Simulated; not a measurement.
A made-up structure of CH5BOSi, closed shell:

```xyz
9
angstrom
B 0.0547 0.9771 -1.4506
C 0.4443 1.0732 -0.1454
Si -0.4481 -0.3651 0.5958
O 0.5488 -1.5281 1.2028
H -0.3358 0.8017 -2.5448
H 0.9551 -2.2802 1.6613
H -1.3047 0.0206 1.7400
H -1.3144 -0.9043 -0.5001
H 1.2851 -1.7915 0.6484
```

It is relaxed with PBE-D4/def2-SVP and then PBE0-D4/def2-TZVP. Atoms count as bonded within 1.22 times the sum of their covalent radii (H–H: 0.88 Å). The end point is not checked to be a true minimum.

Does its bonding change? (A judgement: the text doesn't fix the answer.)

Computed: No: no bond forms or breaks.

Where it ends: The first stage lowers the energy by 3.03 eV in 19 steps. It ends as CH₅BOSi ([BH][C][SiH2][OH2]):
```tsv
atom	x (Å)	y (Å)	z (Å)
B1	0.3445	0.9857	-1.6354
C2	-0.2573	0.3291	-0.6361
Si3	-0.9255	-0.5722	0.6505
O4	0.6109	-1.7313	0.8999
H5	0.8841	1.5545	-2.5127
H6	1.0899	-1.6175	1.7326
H7	-1.0011	-0.0660	2.0496
H8	-1.9690	-1.6112	0.4763
H9	1.1086	-1.2678	0.1827
```

Labels in which every atom is bracketed show which atoms are joined, not bond orders.

For scale, one of the runs: PBE0-D4/def2-TZVP relaxation, 160 basis functions, launched by `dft run in.yaml --threads 2 --pin off --events-out ev --progress --plain --max-ram 4352MiB`. Hardware: 2 CPU threads of an Arm Neoverse V1, shared host. Wall time about 38 s.
